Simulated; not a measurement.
Values are calculated unless marked as measured or tabulated.
Cf0.5+, configuration [Rn] 5f(up 5, down 5) 7s(up 0.75, down 0.75) (fractional occupations, a model configuration).

Level of theory: scalar-relativistic Kohn-Sham, PBE, spin-polarised, spherical densities, finite nucleus; Fermi nuclear charge, rms radius 5.84 fm (estimated from 0.836 A^(1/3) + 0.57 fm) (a radial shooting solver on a logarithmic mesh with Libxc functionals).

Energy parts (eV):
| part | energy |
|---|---|
| total | -895604.43 |
| kinetic | 1082580.63 |
| electron-nucleus | -2293920.29 |
| Hartree | 330151.43 |
| exchange-correlation | -14416.20 |

Orbitals (lengths in bohr, moments of r in powers of bohr; r(90%) holds 90 % of the orbital's charge):
orbital  occ.  eigenvalue (eV)  r(90%)      <r^2>
1s          2        -135489.3  0.0231  0.0002180
2s          2        -25970.71  0.0815   0.003227
2p          6        -21071.00  0.0809   0.002991
3s          2        -6690.207   0.198    0.02069
3p          6        -5349.574   0.210    0.02278
3d         10        -4295.611   0.198    0.01908
4s          2        -1767.582   0.413    0.09418
4p          6        -1330.671   0.453     0.1119
4d         10        -929.3682   0.479     0.1211
4f         14        -518.3756   0.485     0.1158
5s          2        -404.5001   0.830     0.3883
5p          6        -265.4090   0.947     0.4993
5d         10        -129.6385    1.12     0.6788
5f         10          -7.2545    1.95      1.810
6s          2         -59.2693    1.86      1.900
6p          6         -27.3455    2.41      3.106
7s        1.5          -6.5538    5.50      15.88

The highest occupied level is 7s at -6.554 eV. The electron density at the nucleus is 1.149e+07 e/bohr^3 (large components only).

Time and hardware: the run behind this needed 0.48 s of wall time on one thread (processor not recorded).
